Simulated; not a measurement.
Results of a calculation; reference values are marked as such.
Gd+, 63 electrons, occupied as [Xe] 4f7 5d1 6s0.5 6p0.5 (fractional occupations, a model configuration). Code: a radial shooting solver on a logarithmic mesh with Libxc functionals. Model: scalar-relativistic Kohn-Sham, XLYP, spin-polarised, spherical densities, finite nucleus; open shells are filled with parallel spins first (spin-orbit coupling, left out, can overturn this in heavy ions); Fermi nuclear charge, rms radius 5.1569 fm.

X-ray form factor f0, the Fourier transform of the density (f0(0) = 63):

sin(theta)/lambda (1/angstrom)  f0 (electrons)
0.05                                    61.919
0.1                                     59.300
0.15                                    56.055
0.2                                     52.620
0.25                                    49.195
0.3                                     45.922
0.4                                     40.153
0.5                                     35.440
0.6                                     31.524
0.8                                     25.343
1                                       20.974
1.25                                    17.489
1.5                                     15.207
2                                       11.587

Run time: the calculation behind this took 0.34 s of wall time on one thread (processor not recorded).
